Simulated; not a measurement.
All-electron atom: Mg in [Ne] 3s2 (the NIST ground configuration).

Method: scalar-relativistic Kohn-Sham, PBEsol, spin-polarised, spherical densities, point nucleus; computed with a radial shooting solver on a logarithmic mesh with Libxc functionals.

Energy parts (eV):
part                      energy
total                  -5437.934
kinetic                 5442.710
electron-nucleus      -13056.338
Hartree                 2607.795
exchange-correlation    -432.102

Orbitals (lengths in bohr, moments of r in powers of bohr):
orbital  occ.  eigenvalue (eV)   <1/r>
1s          2        -1256.642   11.61
2s          2         -79.5934   2.097
2p          6         -46.5511   1.954
3s          2          -4.6794  0.4208

The highest occupied level is 3s at -4.679 eV. Summed over all electrons, <r^2> = 28.21 bohr^2, which gives a Langevin (diamagnetic) susceptibility term of -22.3 x 10^-6 cm^3/mol.

The calculation behind this took 0.08 s (wall time) on one thread (processor not recorded).
